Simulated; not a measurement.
Species: the dubnium ion Db104+. Configuration: 1s1. Method: scalar-relativistic Kohn-Sham, r2SCAN, spin-unpolarised, spherical densities, finite nucleus; meta-GGA in the generalised Kohn-Sham scheme; Fermi nuclear charge, rms radius 5.96 fm (estimated from 0.836 A^(1/3) + 0.57 fm); without spin polarisation the odd electron is poorly described; computed with a radial shooting solver on a logarithmic mesh with Libxc functionals.

Normalised radial functions P(r) = r R(r), r in bohr:

r,1s,2s,2p
0.0005213,2.9994,1.2792,0.0264
0.0005739,3.1795,1.3538,0.0306
0.0006267,3.3519,1.4247,0.0351
0.0006898,3.5480,1.5048,0.0407
0.0007532,3.7350,1.5806,0.0467
0.0008291,3.9469,1.6659,0.0541
0.0009054,4.1484,1.7462,0.0620
0.0009966,4.3757,1.8357,0.0719
0.001088,4.5906,1.9194,0.0824
0.001198,4.8319,2.0119,0.0955
0.001308,5.0587,2.0973,0.1093
0.00144,5.3113,2.1905,0.1267
0.001572,5.5469,2.2753,0.1450
0.001717,5.7853,2.3587,0.1659
0.00189,6.0471,2.4470,0.1920
0.002064,6.2871,2.5243,0.2195
0.002272,6.5469,2.6032,0.2538
0.002481,6.7813,2.6692,0.2898
0.002731,7.0301,2.7322,0.3347
0.002982,7.2492,2.7799,0.3816
0.003283,7.4751,2.8186,0.4400
0.003585,7.6668,2.8394,0.5008
0.003946,7.8553,2.8433,0.5761
0.004309,8.0052,2.8268,0.6542
0.004743,8.1392,2.7837,0.7504
0.005179,8.2309,2.7180,0.8497
0.005656,8.2886,2.6244,0.9605
0.006225,8.3082,2.4868,1.0955
0.006798,8.2823,2.3252,1.2331
0.007483,8.2023,2.1070,1.3992
0.008171,8.0783,1.8663,1.5667
0.008995,7.8851,1.5573,1.7664
0.009822,7.6535,1.2304,1.9649
0.01081,7.3415,0.8265,2.1978
0.01181,7.0023,0.4142,2.4251
0.013,6.5776,-0.0778,2.6860
0.01419,6.1431,-0.5626,2.9343
0.0155,5.6716,-1.0730,3.1879
0.01706,5.1242,-1.6487,3.4652
0.01863,4.6021,-2.1823,3.7144
0.0205,4.0229,-2.7551,3.9726
0.02239,3.4952,-3.2560,4.1890
0.02465,2.9364,-3.7567,4.3927
0.02691,2.4514,-4.1561,4.5405
0.02963,1.9636,-4.5071,4.6488
0.03235,1.5626,-4.7356,4.6906
0.03561,1.1819,-4.8690,4.6653
0.03889,0.8879,-4.8771,4.5721
0.0428,0.6269,-4.7588,4.3917
0.04674,0.4394,-4.5389,4.1562
0.05104,0.2966,-4.2235,3.8594
0.05618,0.1843,-3.7907,3.4771
0.06135,0.1136,-3.3359,3.0867
0.06753,0.0633,-2.8057,2.6351
0.07375,0.0350,-2.3157,2.2154
0.08118,0.0171,-1.8055,1.7715
0.08864,0.0083,-1.3818,1.3942
0.09758,0.0035,-0.9851,1.0298
0.1066,0.0014,-0.6895,0.7482
0.1173,0.0005,-0.4419,0.5023
0.1281,0.0002,-0.2781,0.3315
0.141,0.0000,-0.1571,0.1983
0.154,0.0000,-0.0871,0.1166

1s: eigenvalue -180792 eV, 0 radial nodes, <r> = 0.0109 bohr, 90 % of the charge inside 0.0206 bohr. 2s (empty): eigenvalue -46860 eV, 1 radial node at r = 0.0128 bohr, <r> = 0.0443 bohr, 90 % of the charge inside 0.0696 bohr. 2p (empty): eigenvalue -40010 eV, 0 radial nodes, <r> = 0.0424 bohr, 90 % of the charge inside 0.0694 bohr.

Time and hardware: the run behind this took 0.02 s (wall time) on one thread (processor not recorded).
